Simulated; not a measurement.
Values are calculated unless marked as measured or tabulated.
Pa3+, 88 electrons, occupied as [Rn] 6d2 (not the ground configuration).

Level of theory: scalar-relativistic Kohn-Sham, PBE, spin-polarised, spherical densities, finite nucleus; open shells are filled with parallel spins first (spin-orbit coupling, left out, can overturn this in heavy ions); Fermi nuclear charge, rms radius 5.6995 fm (a radial shooting solver on a logarithmic mesh with Libxc functionals).

Energy parts (hartree):
part                       energy
total                 -27188.9560
kinetic                31793.9378
electron-nucleus      -68561.2540
Hartree                10039.7161
exchange-correlation    -461.3559

Orbitals (lengths in bohr, moments of r in powers of bohr):
| orbital | occ. | eigenvalue (hartree) | <r^2> | <r> |
|---|---|---|---|---|
| 1s up | 1 | -4149.757 | 0.0002701 | 0.01388 |
| 1s down | 1 | -4149.757 | 0.0002701 | 0.01388 |
| 2s up | 1 | -773.7299 | 0.004041 | 0.05827 |
| 2s down | 1 | -773.7282 | 0.004041 | 0.05827 |
| 2p up | 3 | -645.8388 | 0.003591 | 0.05413 |
| 2p down | 3 | -645.8374 | 0.003591 | 0.05413 |
| 3s up | 1 | -195.5314 | 0.02588 | 0.1503 |
| 3s down | 1 | -195.5308 | 0.02588 | 0.1503 |
| 3p up | 3 | -159.9048 | 0.02763 | 0.1543 |
| 3p down | 3 | -159.9040 | 0.02763 | 0.1543 |
| 3d up | 5 | -128.3598 | 0.02299 | 0.1403 |
| 3d down | 5 | -128.3586 | 0.02299 | 0.1403 |
| 4s up | 1 | -50.35462 | 0.1199 | 0.3260 |
| 4s down | 1 | -50.35324 | 0.1199 | 0.3260 |
| 4p up | 3 | -38.70289 | 0.1395 | 0.3506 |
| 4p down | 3 | -38.70160 | 0.1395 | 0.3506 |
| 4d up | 5 | -26.76235 | 0.1526 | 0.3642 |
| 4d down | 5 | -26.76079 | 0.1526 | 0.3642 |
| 4f up | 7 | -14.04385 | 0.1538 | 0.3621 |
| 4f down | 7 | -14.04216 | 0.1537 | 0.3621 |
| 5s up | 1 | -12.02140 | 0.5186 | 0.6814 |
| 5s down | 1 | -12.01649 | 0.5187 | 0.6814 |
| 5p up | 3 | -8.43593 | 0.6574 | 0.7657 |
| 5p down | 3 | -8.43155 | 0.6575 | 0.7658 |
| 5d up | 5 | -4.59632 | 0.9164 | 0.8989 |
| 5d down | 5 | -4.59242 | 0.9152 | 0.8985 |
| 6s up | 1 | -2.73021 | 2.422 | 1.475 |
| 6s down | 1 | -2.70894 | 2.390 | 1.465 |
| 6p up | 3 | -1.82146 | 3.492 | 1.768 |
| 6p down | 3 | -1.78373 | 3.438 | 1.754 |
| 6d up | 2 | -0.93092 | 6.668 | 2.433 |
| 6d down | 0 | -0.87845 | 6.689 | 2.435 |

The highest occupied level is 6d up at -25.332 eV. Spin moment in Bohr magnetons: 2. The spin density at the nucleus is -26.25 e/bohr^3 (1s -0.05, 2s -1.00, 3s -0.01, 4s 0.83, 5s 0.02, 6s -26.04). Summed over all electrons, <r^2> = 58.31 bohr^2, which gives a Langevin (diamagnetic) susceptibility term of -46.2 x 10^-6 cm^3/mol.

Cost: the calculation behind this took 0.34 s of wall time on one thread (processor not recorded).
